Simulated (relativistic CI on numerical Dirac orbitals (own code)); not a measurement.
# Mc II: computed level list

Computed by Dirac-Coulomb-Breit CI, separate exchange-only KLI orbitals for each configuration, QED by a radiative potential, valence Slater integrals scaled by 0.85, P86 correlation energy added to each configuration (own radial code, finite nucleus).

Configuration list (outside the closed core [Rn] 5f14 6d10): 7s²7p², 7s²7p7d, 7s²7p8s, 7s7p³, 7s²7d², 7s²7p8p, 7s²7p9s, 7s²7p8d, 7s²7p9p, 7s²6f², 7s²7p10s, 7s²7p6f, 7s²7p7f, 7s²7p5g, 7s²7p9d, 7s²7p10p, 7s²7p8f, 7p⁴, 7s7p²7d, 7s²8s². Levels of other configurations are missing.

The lowest level is 7s²7p² ³P0, with 72 % of that term; Hund's rules for 7s²7p² give ³P with J = 0, in agreement.

```tsv
No.	Configuration	Term	J	E (eV)	%	Landé g	Lifetime (s)
1	7s²7p²	³P	0	0.0000	72		
2	7s²7p²	³P	1	5.5417	100	1.500	1.09e-03
3	7s²7p²	¹D	2	5.9888	61	1.190	3.49e-03
4	7s²7p8s	³P°	0	10.4336	100		1.66e-09
5	7s²7p8s	³P°	1	10.4820	68	1.339	1.05e-09
6	7s²7p8p	³D	1	12.2814	74	0.665	1.48e-08
7	7s²7p²	³P	2	12.3265	60	1.312	1.41e-06
8	7s²7p7d	³F°	2	12.5297	69	0.797	5.85e-09
9	7s²7p8p	³P	0	12.5884	68		1.12e-08
10	7s²7p7d	³P°	2	12.7168	41	1.256	1.04e-09
11	7s²7p7d	³D°	1	12.8009	52	0.824	4.18e-10
12	7s²7p7d	³F°	3	12.8610	48	1.116	9.54e-10
13	7s²7p8p	³P	1	13.3341	50	1.494	4.83e-09
14	7s²7p8p	³D	2	13.3870	51	1.169	5.03e-09
15	7s²7p²	¹S	0	13.3928	69		2.55e-06
16	7s²7p9s	³P°	0	14.5507	100		3.12e-09
```

Energies count from the lowest computed level; ° marks odd parity; lifetimes are radiative, by E1, M1, E2, M2, E3 decay to levels of this space only.

The mean weight of the leading LS term, summed over parents, in these 16 levels is 68 %, and that of the leading jj configuration (from the same eigenvectors) 98 %, so jj coupling describes them better and the LS labels are nominal.

Correlation outside the listed configurations is missing or only estimated: errors of thousands of cm⁻¹ between configurations and terms are usual at this charge. Rates and lifetimes follow the computed energies and can be off by large factors. The fine structure of a lone outer electron comes out too small, for d and f at times inverted, and misplaced configurations move strength between like terms.

LS names give the leading component of a level, which can be under half, so a name can repeat, a term be missing and a line seem to break the LS rules.

A run of the calculation behind this took 5 s (wall time) on one thread of Arm Neoverse V1. The host was shared with other jobs.
